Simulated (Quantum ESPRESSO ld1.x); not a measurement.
Values are calculated unless marked as measured or tabulated.
Md LXXI, 31 electrons, occupied as [Ar] 3d10 4s2 4p1 (the NIST ground configuration). Level of theory: Dirac Kohn-Sham, relativistic LDA (MacDonald-Vosko exchange, VWN5 correlation), spin-unpolarised, spherical densities, point nucleus; open shells fill j = l - 1/2 first (ld1.x of Quantum ESPRESSO 7.5).

Normalised radial functions P(r) = r R(r) (large component), r in bohr:

r	3p1/2
0.0004969	0.1025
0.0006317	0.1230
0.0007966	0.1473
0.001013	0.1783
0.001277	0.2158
0.001624	0.2643
0.002048	0.3234
0.002603	0.4007
0.003283	0.4953
0.004173	0.6185
0.005263	0.7666
0.00669	0.9531
0.008437	1.1650
0.01073	1.4073
0.01353	1.6407
0.0172	1.8345
0.02169	1.9040
0.02757	1.7535
0.03477	1.2937
0.0442	0.4354
0.05574	-0.7045
0.07085	-1.9615
0.09007	-2.8949
0.1136	-3.1315
0.1444	-2.6068
0.1821	-1.6657
0.2315	-0.7572
0.292	-0.2415
0.3712	-0.0454
0.4681	-0.0050
0.595	-0.0002
0.7504	0.0000

3p1/2: eigenvalue -11334.0 eV, 1 radial node at r = 0.0486 bohr, <r> = 0.117 bohr, 90 % of the charge inside 0.178 bohr.

The calculation behind this needed 0.61 s (wall time) on one thread of Intel Xeon at 2.6 GHz. The host was shared with other jobs.
